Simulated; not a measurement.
Pu I, configuration [Rn] 5f6 7s2. Calculated with a radial shooting solver on a logarithmic mesh with Libxc functionals: Dirac Kohn-Sham, PBEsol, spin-unpolarised, spherical densities, finite nucleus; open shells fill j = l - 1/2 first; Fermi nuclear charge, rms radius 5.8948 fm. Some entries of the table are withheld. Estimate them.

| orbital | occ. | eigenvalue (eV) | <r> (bohr) | <1/r> (bohr^-1) |
|---|---|---|---|---|
| 1s1/2 | 2 | -121829.6 | 0.01323 | 127.2 |
| 2s1/2 | 2 | -22940.20 | 0.05471 | 32.33 |
| 2p1/2 | 2 | (1) | (2) | 32.34 |
| 2p3/2 | 4 | (3) | (4) | 23.36 |
| 3s1/2 | 2 | -5828.976 | 0.1426 | 11.74 |
| 3p1/2 | 2 | -5469.960 | 0.1337 | 11.66 |
| 3p3/2 | 4 | -4483.292 | 0.1525 | 9.285 |
| 3d3/2 | 4 | -3908.123 | (5) | 9.190 |
| 3d5/2 | 6 | -3710.210 | (6) | 8.721 |
| 4s1/2 | 2 | -1501.317 | 0.3093 | 5.038 |
| 4p1/2 | 2 | -1337.265 | 0.3070 | (7) |
| 4p3/2 | 4 | -1077.139 | 0.3441 | (8) |
| 4d3/2 | 4 | -814.2686 | 0.3399 | 3.938 |
| 4d5/2 | 6 | -766.7294 | 0.3509 | 3.773 |
| 4f5/2 | 6 | -420.7639 | 0.3380 | 3.515 |
| 4f7/2 | 8 | -408.1433 | 0.3433 | 3.453 |
| 5s1/2 | 2 | -334.2830 | 0.6403 | 2.252 |
| 5p1/2 | 2 | -269.2939 | 0.6641 | 2.141 |
| 5p3/2 | 4 | -206.0334 | 0.7439 | 1.835 |
| 5d3/2 | 4 | -110.4412 | 0.8288 | 1.612 |
| 5d5/2 | 6 | -101.0463 | 0.8571 | 1.548 |
| 6s1/2 | 2 | -48.3819 | 1.423 | 0.9387 |
| 6p1/2 | 2 | -29.6996 | 1.597 | 0.8269 |
| 6p3/2 | 4 | -19.8756 | 1.862 | 0.6933 |
| 7s1/2 | 2 | -3.8621 | 4.124 | 0.3033 |
| 5f5/2 | 6 | -2.1151 | 1.432 | 0.9686 |
| 6d3/2 | 0 | -1.5692 | 3.493 | 0.3799 |
| 7p1/2 | 0 | -1.3457 | 5.578 | (9) |
| 6d5/2 | 0 | -1.1704 | 3.835 | 0.3470 |
| 5f7/2 | 0 | -1.1241 | 1.517 | 0.9294 |
| 7p3/2 | 0 | -0.8187 | 6.655 | (10) |

Answer. 
(1) 2p1/2 eigenvalue (eV): -22165.74
(2) 2p1/2 <r> (bohr): 0.04414
(3) 2p3/2 eigenvalue (eV): -17907.12
(4) 2p3/2 <r> (bohr): 0.05464
(5) 3d3/2 <r> (bohr): 0.1313
(6) 3d5/2 <r> (bohr): 0.1369
(7) 4p1/2 <1/r> (bohr^-1): 4.932
(8) 4p3/2 <1/r> (bohr^-1): 4.115
(9) 7p1/2 <1/r> (bohr^-1): 0.2229
(10) 7p3/2 <1/r> (bohr^-1): 0.1867

Time and hardware: the calculation behind this took 0.25 s of wall time on one thread (processor not recorded).
